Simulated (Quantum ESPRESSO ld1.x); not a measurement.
The cobalt ion Co0.5+, configuration [Ar] 3d7.5 4s1 (fractional occupations, a model configuration).

All-electron calculation, Dirac Kohn-Sham, relativistic LDA (MacDonald-Vosko exchange, VWN5 correlation), spin-unpolarised, spherical densities, point nucleus; open shells are shared between the two j in proportion to 2j + 1. Program: ld1.x of Quantum ESPRESSO 7.5.

Energy parts (eV):
part                    energy
total                 -37813.2
kinetic                38303.0
electron-nucleus      -90667.7
Hartree                16070.2
exchange-correlation   -1518.6

Orbitals (lengths in bohr, moments of r in powers of bohr; <r^-3> diverges for s and p1/2; r(max) is where P^2 peaks):
orbital  occ.  eigenvalue (eV)     <r^2>   r(max)       <r^4>  <r^-3>  small-component weight
1s1/2       2         -7555.79  0.004274  0.03691  0.00004694       -                9.39e-03
2s1/2       2         -896.092   0.07750   0.2139     0.01048       -                1.74e-03
2p1/2       2         -779.306   0.06131   0.1703    0.007658       -                1.73e-03
2p3/2       4         -764.574   0.06291   0.1729    0.008023   532.9                1.71e-03
3s1/2       2         -103.108    0.7004   0.6705      0.8038       -                3.82e-04
3p1/2       2         -68.2322    0.7853   0.6743       1.101       -                3.40e-04
3p3/2       4         -66.3896    0.8050   0.6820       1.158   67.07                3.33e-04
3d3/2       3         -10.4854     1.660   0.6679       8.457   5.751                2.07e-04
3d5/2     4.5         -10.3003     1.687   0.6709       8.764   5.624                2.05e-04
4s1/2       1          -8.5379     9.074    2.297       138.5       -                3.46e-05

The highest occupied level is 4s1/2 at -8.538 eV. Summed over all electrons, <r^2> = 28.37 bohr^2, which gives a Langevin (diamagnetic) susceptibility term of -22.5 x 10^-6 cm^3/mol. The density falls to 0.001 e/bohr^3 at r = 3.99 bohr.

Cost: the run behind this took 0.62 s (wall time) on one thread (processor not recorded).
